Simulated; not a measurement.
The numbers below are computed, except where a source is named.
Bk92+, configuration [He] 2s2 2p1.

Level of theory: Dirac Kohn-Sham, BLYP, spin-unpolarised, spherical densities, point nucleus; open shells fill j = l - 1/2 first (a radial shooting solver on a logarithmic mesh with Libxc functionals).

Energy parts (hartree):
total: -15034.4777
kinetic: 21630.3190
electron-nucleus: -36954.8994
Hartree: 413.6231
exchange-correlation: -123.5205

Orbitals (lengths in bohr, moments of r in powers of bohr; <r^-3> diverges for s and p1/2; r(max) is where P^2 peaks):
| orbital | occ. | eigenvalue (hartree) | <r^-3> | r(max) | <r^4> |
|---|---|---|---|---|---|
| 1s1/2 | 2 | -5326.414 | - | 0.007321 | 1.439e-07 |
| 2s1/2 | 2 | -1339.236 | - | 0.04377 | 0.00001673 |
| 2p1/2 | 1 | -1323.022 | - | 0.03053 | 9.103e-06 |
| 2p3/2 | 0 | -1123.186 | 47100 | 0.03970 | 0.00001825 |

The highest occupied level is 2p1/2 at -36001 eV. Summed over all electrons, <r^2> = 0.008634 bohr^2, which gives a Langevin (diamagnetic) susceptibility term of -0.00684 x 10^-6 cm^3/mol. For comparison, the ionisation energy in NIST's Atomic Spectra Database is 36200 eV (theoretical). In exact Kohn-Sham theory the highest level is minus the ionisation energy, but local and semilocal functionals leave it too shallow, through self-interaction and a potential that decays too fast; potentials with the right tail come closer. The density falls to 0.001 e/bohr^3 at r = 0.22 bohr.

Beside tabulated values, note that spin-unpolarised runs miss the spin-polarisation part of the exchange energy of open shells.

Timing: the run behind this took 0.04 s (wall time) on one thread (processor not recorded).
